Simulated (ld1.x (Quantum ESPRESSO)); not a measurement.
# radium: what ld1.x (Quantum ESPRESSO) 7.5 does with a changed input

Command:

```bash
ld1.x < Ra.in > Ra.out
```

Input:

```
&input
   title='Ra', zed=88., rel=1, dft='PZ', iswitch=3,
   config='[Rn] 6d0 7s2 7p0',
   nld=3, rlderiv=4.55, eminld=-3.0, emaxld=5.0, deld=0.02
 /
 &inputp
   pseudotype=2, tm=.true., lloc=1,
   nlcc=.true., new_core_ps=.true., rcore=1.55,
   file_pseudopw='Ra.UPF', file_wfcaegen='ae.wfc', file_wfcncgen='nc.wfc', file_beta='beta', file_chi='chi'
 /
3
7S  1  0   2.00   0.00  3.80  3.80  0.0
6D  3  3   0.00   0.00  4.20  4.20  0.0
6P  2  1   6.00   0.00  2.80  2.80  0.0
 &test
   configts(1)='6p6 6d0 7s2 7p0'
 /
```

This is an input that runs to its end, with one change: angular momentum of 6D typed wrongly. The unchanged file is no sound one. Note: ghost state, extra bound levels that the all-electron valence spectrum of the same l lacks: s at -6.9 eV. A true bound ghost makes a file unfit for plane-wave use.

Question: How does the run end?

Answer: The program refuses the input: "read_psconfig: ps-label wrong?".

```
Program LD1 v.7.5

 %%%%%%%%%%%%%%%%%%%%%%%%%%%%%%%%%%%%%%%%%%%%%%%%%%%%%%%%%%%%%%%%%%%%%%%%%%%%%%
     Error in routine read_psconfig (2):
     ps-label wrong?
 %%%%%%%%%%%%%%%%%%%%%%%%%%%%%%%%%%%%%%%%%%%%%%%%%%%%%%%%%%%%%%%%%%%%%%%%%%%%%%

     stopping ...
```
